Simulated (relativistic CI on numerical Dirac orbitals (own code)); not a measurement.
Radial parameters of Pa19+

Method of calculation: Dirac-Coulomb-Breit CI, KLI orbitals optimised for each configuration, model QED, unscaled Slater integrals (own radial code, finite nucleus).

Slater integrals F^k, G^k are unscaled and averaged over j, outside the closed core [Kr] 4d10 4f14; ζ comes from projecting the Hamiltonian with its Breit term on Σ l·s of the shell.

- 5s2 5p6 5d4: F^2(5d,5d) = 129680, F^4(5d,5d) = 89477, ζ(5d) = 29899 cm⁻¹; <r>(5d) = 0.8114, <r^2>(5d) = 0.739 (bohr units).
- 5s2 5p6 5d3 5f: F^2(5d,5d) = 129750, F^4(5d,5d) = 89514, ζ(5d) = 30106, F^2(5d,5f) = 116350, F^4(5d,5f) = 78802, G^1(5d,5f) = 143510, G^3(5d,5f) = 91409, G^5(5d,5f) = 66486, ζ(5f) = 3928.5 cm⁻¹; <r>(5d) = 0.8105, <r^2>(5d) = 0.7376, <r>(5f) = 0.9345, <r^2>(5f) = 0.9888 (bohr units).
- 5s2 5p5 5d5: ζ(5p) = 301510, F^2(5d,5d) = 129800, F^4(5d,5d) = 89557, F^2(5p,5d) = 134880, G^1(5p,5d) = 167140, G^3(5p,5d) = 106610, ζ(5d) = 30094 cm⁻¹; <r>(5p) = 0.7242, <r^2>(5p) = 0.5867, <r>(5d) = 0.8104, <r^2>(5d) = 0.7373 (bohr units).

**Question.** Give the Racah parameters of the d shell in 5s2 5p6 5d4.

**Answer.** B = F²/49 − 5F⁴/441 = 1632 cm⁻¹ and C = 35F⁴/441 = 7101 cm⁻¹.

In this model ζ of a weakly bound d, f or g electron outside closed shells comes out too small, for d by up to a factor of two or three and at times with the wrong sign; that of an outer p electron is too small as well.

Averages of the first 10 configurations, taken without configuration mixing, which lowers the lowest level and can move excited configurations by several eV; other configurations of the list can lie among them:

| Configuration | Parity | States | Average energy above the lowest level (eV) |
| --- | --- | --- | --- |
| 5s2 5p6 5d4 | even | 210 | 24.4 |
| 5s2 5p6 5d3 5f | odd | 1680 | 144.9 |
| 5s2 5p5 5d5 | odd | 1512 | 148.4 |
| 5s2 5p6 5d3 6s | even | 240 | 128.0 |
| 5s2 5p6 5d3 5g | even | 2160 | 243.8 |
| 5s 5p6 5d5 | even | 504 | 254.3 |
| 5s2 5p6 5d3 6p | odd | 720 | 168.2 |
| 5s2 5p6 5d2 5f 6s | odd | 1260 | 250.0 |
| 5s2 5p6 5d2 6s 6p | odd | 540 | 273.3 |
| 5s2 5p6 5d3 6d | even | 1200 | 218.7 |

Cost: the calculation behind this needed 3.9 s of wall time on one thread of Arm Neoverse N1. The host was shared with other jobs, which can slow a run.
